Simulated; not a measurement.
Am I, configuration [Hg] 5f7 6p4 7s2 7p2 (not the ground configuration). Calculated with a radial shooting solver on a logarithmic mesh with Libxc functionals: non-relativistic Kohn-Sham, RPBE, spin-unpolarised, spherical densities, point nucleus; relativity is left out, which matters for an element this heavy.

X-ray form factor f0, the Fourier transform of the density (f0(0) = 95):

sin(theta)/lambda (1/angstrom)  f0 (electrons)
0.05                                    92.770
0.1                                     88.281
0.15                                    83.866
0.2                                     79.647
0.25                                    75.350
0.3                                     71.047
0.4                                     63.156
0.5                                     56.571
0.6                                     51.058
0.8                                     42.376
1                                       36.002
1.25                                    29.865
1.5                                     24.770
2                                       17.474

The run behind this needed 0.23 s on one thread (processor not recorded).
